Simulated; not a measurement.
Input:

Input:
```yaml
crystal:
  periodic: [false, false, false]
  atoms:
    - {symbol: O, position_ang: [-0.00000000, -0.00000000, -1.58507744]}
    - {symbol: Te, position_ang: [0.00000000, 0.00000000, 0.24385807]}
basis:
  gaussian:
    orbitals: def2-TZVPD
hamiltonian:
  xc: {name: B2PLYP}
total_charge: 1
magnetization: {spin_polarized: true, initial_magnetization: 1}
correlation: {electrons: outside_noble_gas}
```

Question: What final total energy does it print?

Answer: -342.55282 Eh (B2PLYP/def2-TZVPD). The basis has 99 functions.

The determinant is spin-contaminated: <S^2> is 1.35 against 0.75 for a pure state.
